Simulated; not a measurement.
Which is lower?

The two ends of one reaction step of C3H7Si, doublet (PBE0-D4/def2-TZVP).

A:

```xyz
11
angstrom
C 0.4997 0.8615 -1.3527
C 0.7048 1.1216 -0.0947
C 0.8987 1.3633 1.1661
Si -1.1767 -1.8564 -0.1710
H 1.2007 0.2611 -1.9231
H -0.3704 1.2499 -1.8715
H 0.5052 0.6986 1.9287
H 1.4575 2.2338 1.4932
H 0.1611 -2.0613 0.4423
H -1.9696 -3.1169 -0.1218
H -1.9110 -0.7553 0.5045
```

B:

```csv
atom,x (Å),y (Å),z (Å)
C1,0.0770,0.1736,-1.0583
C2,0.7142,1.1396,-0.1748
C3,0.9067,1.3826,1.0940
Si4,-0.7835,-1.2350,-0.1200
H5,0.8124,-0.2713,-1.7388
H6,-0.6697,0.6647,-1.6932
H7,0.5166,0.7268,1.8781
H8,1.4650,2.2499,1.4345
H9,0.2059,-1.9756,0.7042
H10,-1.4056,-2.1717,-1.0938
H11,-1.8391,-0.6837,0.7679
```

Computed with an electronic-structure code (basis: def2-TZVPP); correlated methods freeze the cores; orbitals are unrestricted. B3LYP uses VWN-RPA correlation.

Which structure is lower at CCSD(T), and by how much? (To be estimated.)

The calculation gives: B, by 0.952 eV (electronic energy, against the other). By their contacts, A is a complex of C₃H₄ (C=C=C) + SiH₃ and B is C₃H₇Si ([CH2][C][CH2][SiH3]).

All methods give the same order:

```
      method  E(B) − E(A) (eV)
       SPW92            -1.071
      PBE-D4            -0.886
     BLYP-D4            -0.742
   r2SCAN-D4            -1.011
      B97M-V            -0.949
     PBE0-D4            -1.034
    B3LYP-D4            -0.870
  r2SCAN0-D4            -1.115
    BHLYP-D4            -1.043
CAM-B3LYP-D4            -0.969
     wB97X-V            -1.095
     wB97M-V            -0.999
      B2PLYP            -0.911
    PBE-QIDH            -1.108
  RPA on PBE            -0.895
          HF            -1.104
         MP2            -0.790
        CCSD            -0.984
     CCSD(T)            -0.952
```

The T1 diagnostic stays at or below 0.029. ⟨S²⟩ of the unrestricted Hartree–Fock references: 0.77 to 0.91 (a pure state has 0.75). The unrestricted reference is spin-contaminated, which hurts MP2 most.

Labels in which every atom is bracketed show which atoms are joined, not bond orders.

For scale, one of the runs: CCSD(T)/def2-TZVPP, 233 basis functions, launched by `dft run in.yaml --threads 8 --pin off --events-out ev --progress --plain --max-ram 19148MiB`. Hardware: 8 CPU threads of a Oxide Virtual Turin-like, shared host. Wall time 78 s; peak host memory 11 GiB.
